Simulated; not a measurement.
Reactions of CH$_{4}$ClISi (`[SiH3]C(Cl)I`).

Gas-phase electronic energies from the program, PBE0-D4/def2-TZVP geometries. CCSD(T)/CBS adds triple-zeta CCSD(T) − MP2 to the extrapolated MP2 energy (def2 sets, frozen cores). This one scheme is used for every species. DFT in def2-TZVPP. B3LYP here is the variant with VWN-RPA as its local correlation; programs differ in this. Elements past krypton have def2 core potentials. For Br, I outer-core shells are correlated without core-valence functions, which leaves a few kJ/mol of doubt a bond. Scalar relativity is left out up to krypton. One conformer a species, not always the lowest. Close contacts that the SMILES don't draw, and that count in the energies: H···Al 2.00 Å in `C[SiH]([AlH2])N[SiH3]`.

```
                                                             reaction  HF/CBS(def2) (kJ/mol)  PBE-D4 (kJ/mol)  B3LYP-D4 (kJ/mol)  B2PLYP (kJ/mol)
          `[SiH3]C(Cl)I` + `C[SiH](O)S` → `C[SiH](S)O[SiH3]` + `ClCI`                   -136              -93               -111             -111
                          `[SiH3]C(Cl)I` + HBr → `[SiH3]C(Cl)Br` + HI                      5               11                 11               10
                        `[SiH3]C(Cl)I` + `OBF` → `FBO[SiH3]` + `ClCI`                   -120              -74                -90              -94
                  `[SiH3]C(Cl)I` + `O[Si]O` → `O[Si]O[SiH3]` + `ClCI`                   -132              -88               -105             -107
`[SiH3]C(Cl)I` + `C[SiH](N)[AlH2]` → `C[SiH]([AlH2])N[SiH3]` + `ClCI`                    -77              -77                -78              -76
`[SiH3]C(Cl)I` + `N[SiH2][SiH2]Cl` → `[SiH3]N[SiH2][SiH2]Cl` + `ClCI`                    -71              -51                -60              -57
                           `[SiH3]C(Cl)I` + CH₃OH → `COC(Cl)I` + SiH₄                     48               43                 44               47
              `[SiH3]C(Cl)I` + `N[SiH2]F` → `F[SiH2]N[SiH3]` + `ClCI`                    -75              -48                -57              -59
```

Problem. Give the CCSD(T)/CBS values in the same order. (Estimate.)

Solution. The program gave: -104, 16, -85, -98, -76, -55, 56, -53 kJ/mol.

Largest T1 diagnostic: 0.015, for `O[Si]O`.

Wall-clock times of runs on species here (2 to 15 atoms): PBE-D4/def2-TZVPP single point (20 runs), 0.4 to 6 s each on 2 to 4 threads, plus one NVIDIA H100 GPU for one of the runs; B3LYP-D4/def2-TZVPP single point (20 runs), 0.4 to 14 s each on 2 to 4 threads, plus one NVIDIA H100 GPU for one of the runs; CCSD(T)/def2-TZVPP single point (20 runs), 0.8 s to 10 min each on 2 to 4 threads, plus one NVIDIA H100 GPU for 4 of the runs; PBE0-D4/def2-TZVP vibrational analysis (16 runs), 3.5 s to 4 min each on 2 to 4 threads, plus one NVIDIA H100 GPU for one of the runs. They ran on various AMD EPYC, Arm Neoverse and Intel Xeon processors (where recorded). Some hosts and some GPUs were shared, so the times are rough. The program was a development build.
